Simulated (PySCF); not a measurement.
Input of a run (PBE0-D3(BJ)/def2-SVP geometry optimisation, gas phase (PySCF 2.14.0)), started from a GFN2-xTB structure with every atom displaced at random (by about 0.03 Å):
```
{"job": {"xc": "PBE0", "basis": "def2-SVP", "d3": "d3bj", "grid": 1, "maxiter": 40, "shake": 0.03, "kind": "geom"}, "charge": 0, "multiplicity": 1}
Zn    -2.096940     0.508140     0.560410
C     -2.507000     1.517080     2.304050
C     -1.188670     1.901150     2.859260
Cl    -0.986230    -1.470850     0.067810
Zn    -0.037350    -0.758170    -1.935710
C      1.597180    -1.416140    -2.893580
C      2.679840    -1.956750    -1.898830
Cl    -1.020190     1.356500    -1.435070
H     -3.094810     2.444290     2.240380
H     -3.020660     0.880210     3.043810
H     -1.286920     2.406380     3.868720
H     -0.493890     1.029880     3.078210
H     -0.674850     2.614780     2.193400
H      1.300910    -2.219030    -3.559240
H      2.031540    -0.658860    -3.475070
H      2.969380    -1.129840    -1.187410
H      3.535820    -2.263920    -2.450800
H      2.236540    -2.767940    -1.302610
```

Output (energies in Eh, forces in Eh/bohr):
```
step   0  E = -4635.85998852  max force = 0.041925
step   1  E = -4635.87694097  max force = 0.008395
step   2  E = -4635.87967492  max force = 0.005071
step   3  E = -4635.88103905  max force = 0.005380
step   4  E = -4635.88151831  max force = 0.003372
step   5  E = -4635.88181683  max force = 0.002087
step   6  E = -4635.88199924  max force = 0.001721
step   7  E = -4635.88213606  max force = 0.001217
step   8  E = -4635.88220650  max force = 0.000531
step   9  E = -4635.88223093  max force = 0.000670
step  10  E = -4635.88223805  max force = 0.001182
step  11  E = -4635.88223441  max force = 0.000827
step  12  E = -4635.88223763  max force = 0.000371
optimisation converged
```

Q: Summarise the run.

A: The energy falls by 0.605 eV over 13 energy and gradient evaluations, the largest force component goes from 0.0419 to 3.7e-04 Eh/bohr, and the atoms move by 0.394 Å rms after alignment. The bond that changes most is Zn1–C2 (ends: zinc bonded to C and 2 Cl; carbon bonded to C, Zn and 2 H), which shortens by 0.094 Å. Bonds longer at the end by more than 0.005 Å: 6 of 18; shorter: 8. Among the angles that change most is Zn1–C2–H9, from 118.1° to 107.3°. Among the dihedrals that turn most is Cl4–Zn1–C2–H9, from -178° to -143°. The energy rose by more than 1e-6 Eh at step 11. The first step brought 76 % of the lowering.

Q: What are the final bond lengths?

A: Zn1–C2 1.962 Å, Zn1–Cl4 2.330 Å, Zn1–Cl8 2.362 Å, C2–C3 1.527 Å, C2–H9 1.103 Å, C2–H10 1.103 Å, C3–H11 1.104 Å, C3–H12 1.102 Å, C3–H13 1.102 Å, Cl4–Zn5 2.356 Å, Zn5–C6 1.959 Å, Zn5–Cl8 2.321 Å, C6–C7 1.526 Å, C6–H14 1.103 Å, C6–H15 1.103 Å, C7–H16 1.102 Å, C7–H17 1.104 Å, C7–H18 1.102 Å. Numbering counts from 1 in the input's order; the species is C4H10Cl2Zn2 ((EtZn-mu-Cl)2).

The run used 204 basis functions and 84 SCF cycles in all.

No PBE0-D3(BJ)/def2-SVP frequencies stand behind this structure, so it isn't proved a minimum.

The PBE0-D3(BJ)/def2-SVP geometry optimisation behind this (18 atoms in its input) needed 4.4 min of wall time on 2 threads of Intel Xeon Platinum 8259CL, with a peak memory of 1.3 GiB. The host was shared with other jobs, which can slow a run.
